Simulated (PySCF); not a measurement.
Constitutional and geometric isomers with formula C3H5N. Gas-phase values, no solvent. One relaxed conformer stands for each flexible species; it need not be the lowest. Strings in code marks are SMILES.

The HOMO–LUMO gap from two functionals at the same geometries (PBE0-D4/def2-TZVP), both in PySCF: PBE-D3(BJ)/def2-TZVP and PBE0-D4/def2-TZVP. 

```tsv
species	PBE-D3(BJ)/def2-TZVP (eV)	PBE0-D4/def2-TZVP (eV)
`C=C=NC`	4.52	6.80
`NC1=CC1`	4.85	6.86
`C(N)=C=C`	3.98	6.14
`CC=C=N`	4.20	6.48
`C#CCN`	5.52	7.95
`C1NC=C1`	4.69	6.88
`C#CNC`	4.94	7.07
`N=C1CC1`	4.30	6.80
`CCC#N`	7.52	9.81
`NC1C=C1`	4.04	6.47
```

Over these rows, drawn at random from the members with no instability flagged (it was tested for open shells, ions and some series alone), PBE minus PBE0-D4: mean -2.27 eV, from -2.51 eV to -2.00 eV.
